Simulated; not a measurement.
Cn, configuration [Rn] 5f13 6d8 7s2 7p3 (a chosen configuration; the ground configuration is not known). Method: scalar-relativistic Kohn-Sham, r2SCAN, spin-polarised, spherical densities, finite nucleus; open shells are filled with parallel spins first (spin-orbit coupling, left out, can overturn this in heavy ions); meta-GGA in the generalised Kohn-Sham scheme; Fermi nuclear charge, rms radius 6.07 fm (estimated from 0.836 A^(1/3) + 0.57 fm); computed with a radial shooting solver on a logarithmic mesh with Libxc functionals.

Unscreened Slater integrals over Kohn-Sham orbitals (cm^-1). They are taken over the spin-up orbitals.

integral    value
F0(7p,7p)   60129
F2(7p,7p)   32455
F0(7p,7s)   69636
G1(7p,7s)   34497
F0(7p,6d)   73944
F2(7p,6d)   24764
G1(7p,6d)   10986
G3(7p,6d)  8769.5
F0(7p,6p)   76370
F2(7p,6p)   17577
G0(7p,6p)  2641.6
G2(7p,6p)  3685.2
F0(7s,7s)   88999
F0(7s,6d)  101120
G2(7s,6d)   33036
F0(7s,6p)  107910
G1(7s,6p)   12478
F0(6d,6d)  126080
F2(6d,6d)   67304
F4(6d,6d)   45340
F0(6d,6p)  143180
F2(6d,6p)   71478
G1(6d,6p)   81170
G3(6d,6p)   51354
F0(6p,6p)  172550
F2(6p,6p)   94685

Derived for the open shells (J is the average intra-shell exchange parameter used in DFT+U). 6d: Racah B = F2/49 - 5 F4/441 = 859.5 cm^-1, C = 35 F4/441 = 3598 cm^-1, C/B = 4.19, F4/F2 = 0.674, J = (F2 + F4)/14 = 8046 cm^-1. 7p: J = F2/5 = 6491 cm^-1.

Timing: the calculation behind this needed 0.34 s on one thread (processor not recorded).
